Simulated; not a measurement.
Results of a calculation; reference values are marked as such.
Sc4+, 17 electrons, occupied as [Ne] 3s1 3p6 (not the ground configuration).

Level of theory: non-relativistic Kohn-Sham, PBEsol, spin-polarised, spherical densities, point nucleus; open shells are filled with parallel spins first (a radial shooting solver on a logarithmic mesh with Libxc functionals).

Energy parts (hartree):
part                       energy
total                  -754.36477
kinetic                 753.64905
electron-nucleus      -1753.30910
Hartree                 281.48009
exchange-correlation    -36.18481

Orbitals (lengths in bohr, moments of r in powers of bohr; <r^-3> diverges for s and p1/2; r(max) is where P^2 peaks):
1s up: occ. 1; eigenvalue (hartree) -162.5333; r(max) 0.04839; <r^2> 0.007282
1s down: occ. 1; eigenvalue (hartree) -162.5165; r(max) 0.04840; <r^2> 0.007283
2s up: occ. 1; eigenvalue (hartree) -19.33094; r(max) 0.2861; <r^2> 0.1417
2s down: occ. 1; eigenvalue (hartree) -19.31468; r(max) 0.2861; <r^2> 0.1416
2p up: occ. 3; eigenvalue (hartree) -16.33859; r(max) 0.2332; <r^-3> 218.4; <r^2> 0.1175
2p down: occ. 3; eigenvalue (hartree) -16.32212; r(max) 0.2332; <r^-3> 218.5; <r^2> 0.1174
3s up: occ. 1; eigenvalue (hartree) -3.89473; r(max) 0.9146; <r^2> 1.227
3s down: occ. 0; eigenvalue (hartree) -3.83311; r(max) 0.9160; <r^2> 1.237
3p up: occ. 3; eigenvalue (hartree) -3.10020; r(max) 0.9390; <r^-3> 28.06; <r^2> 1.371
3p down: occ. 3; eigenvalue (hartree) -3.04248; r(max) 0.9413; <r^-3> 27.79; <r^2> 1.388

The highest occupied level is 3p down at -82.790 eV. The configuration is held as typed, so some empty levels lie below it. The density falls to 0.001 e/bohr^3 at r = 2.61 bohr.

The calculation behind this needed 0.16 s (wall time) on one thread (processor not recorded).
